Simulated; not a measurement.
Th, configuration [Rn] 6d2 7s2.

All-electron calculation, scalar-relativistic Kohn-Sham, PBE, spin-unpolarised, spherical densities, point nucleus. Program: a radial shooting solver on a logarithmic mesh with Libxc functionals.

Energy parts (eV):
total: -719676.22
kinetic: 839910.72
electron-nucleus: -1815936.00
Hartree: 268687.67
exchange-correlation: -12338.62

Orbitals (lengths in bohr, moments of r in powers of bohr; r(max) is where P^2 peaks):
\begin{tabular}{lrrr}
orbital & occ. & eigenvalue (eV) & r(max) \\ \hline
1s & 2 & -110063.9 & 0.008437 \\
2s & 2 & -20409.29 & 0.04991 \\
2p & 6 & -17070.03 & 0.04243 \\
3s & 2 & -5115.223 & 0.1411 \\
3p & 6 & -4183.381 & 0.1434 \\
3d & 10 & -3350.079 & 0.1171 \\
4s & 2 & -1286.153 & 0.3148 \\
4p & 6 & -981.6452 & 0.3356 \\
4d & 10 & -666.6451 & 0.3390 \\
4f & 14 & -329.4051 & 0.2963 \\
5s & 2 & -283.2664 & 0.6596 \\
5p & 6 & -190.5658 & 0.7327 \\
5d & 10 & -90.8958 & 0.8341 \\
6s & 2 & -45.8872 & 1.412 \\
6p & 6 & -23.3289 & 1.678 \\
7s & 2 & -4.4134 & 3.522 \\
6d & 2 & -3.0845 & 2.425 \\
\end{tabular}

The highest occupied level is 6d at -3.085 eV. For comparison, the ionisation energy in NIST's Atomic Spectra Database is 6.307 eV (measured). In exact Kohn-Sham theory the highest level is minus the ionisation energy, but local and semilocal functionals leave it too shallow, through self-interaction and a potential that decays too fast; potentials with the right tail come closer. Summed over all electrons, <r^2> = 110.2 bohr^2, which gives a Langevin (diamagnetic) susceptibility term of -87.3 x 10^-6 cm^3/mol.

Beside tabulated values, note that spin-unpolarised runs miss the spin-polarisation part of the exchange energy of open shells, and scalar-relativistic runs lack spin-orbit coupling.

The run behind this took 0.2 s on one thread (processor not recorded).
